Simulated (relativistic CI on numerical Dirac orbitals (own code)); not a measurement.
## Charge states of mendelevium

Method of calculation: Dirac-Coulomb-Breit CI, KLI orbitals optimised for each configuration, model QED (radiative potential, 1s self-energy scaled to tabulated hydrogen-like ionisation energies), valence Slater integrals scaled by 0.9 (own radial code, finite nucleus).

Each species is treated in one configuration, given outside its closed core. Radial values are for the open shell of highest l, unscaled and averaged over j; ζ includes the Breit term. Labels give the leading LS character, summed over repeated terms.

```csv
Ion,Configuration,Its lowest level,LS weight (%),ζ (cm⁻¹),⟨r⟩ (bohr),⟨r²⟩ (bohr²),g_J,g√(J(J+1))
Md,5f13 7s2,2F°_7/2,100,4615,1.094,1.504,1.142,4.53
Md⁺,5f13 7s,3F°_4,100,4599,1.089,1.476,1.250,5.59
Md²⁺,5f13,2F°_7/2,100,4573,1.08,1.435,1.142,4.53
Md³⁺,5f12,3H_6,97,4789,1.037,1.298,1.161,7.53
Md⁴⁺,5f11,4I°_15/2,90,5022,1.003,1.198,1.185,9.46
Md⁵⁺,5f10,5I_8,74,5265,0.974,1.119,1.212,10.29
Md⁶⁺,5f9,6H°_15/2,63,5519,0.9487,1.054,1.270,10.14
Md⁷⁺,5f8,7F_6,61,5779,0.9262,0.9993,1.414,9.16
Md¹⁵⁺,4f14 5d10 5f6 6s2,J = 0 (mixed),44,6444,0.8382,0.8027,,0.00
Md¹⁶⁺,4f14 5d10 5f5 6s2,J = 5/2 (mixed),45,6747,0.8243,0.7751,0.540,1.60
Md¹⁷⁺,4f14 5d10 5f4 6s2,5I_4,66,7054,0.8111,0.7496,0.685,3.06
Md¹⁸⁺,4f14 5d10 5f3 6s2,4I°_9/2,73,7365,0.7986,0.7259,0.783,3.89
Md¹⁹⁺,4f14 5d10 5f2 6s2,?,?,?,?,?,?,?
Md²⁰⁺,4f14 5d10 5f 6s2,2F°_5/2,100,8000,0.7753,0.6831,0.855,2.53
Md²¹⁺,4f14 5d10 6s2,1S_0,100,,,,,0.00
Md²²⁺,4f14 5d10 6s,2S_1/2,100,,0.9876,1.081,2.000,1.73
Md²³⁺,4f14 5d10,1S_0,100,,,,,0.00
Md²⁴⁺,4f14 5d9,2D_5/2,100,59010,0.6644,0.4963,1.198,3.54
Md²⁵⁺,4f14 5d8,3F_4,86,60260,0.659,0.4882,1.214,5.43
Md²⁶⁺,4f14 5d7,4F_9/2,58,61510,0.6538,0.4804,1.225,6.09
```

Question: Fill in the row of Md¹⁹⁺.

Answer: Its lowest level 3H_4; LS weight (%) 84; ζ (cm⁻¹) 7681; ⟨r⟩ (bohr) 0.7867; ⟨r²⟩ (bohr²) 0.7038; g_J 0.834; g√(J(J+1)) 3.73.

At low charge ζ of a weakly bound d or f electron comes out too small.

Timing: 20 timed runs behind this needed 0.12 to 0.34 s of wall time each (median 0.17 s), on one thread (processor not recorded).
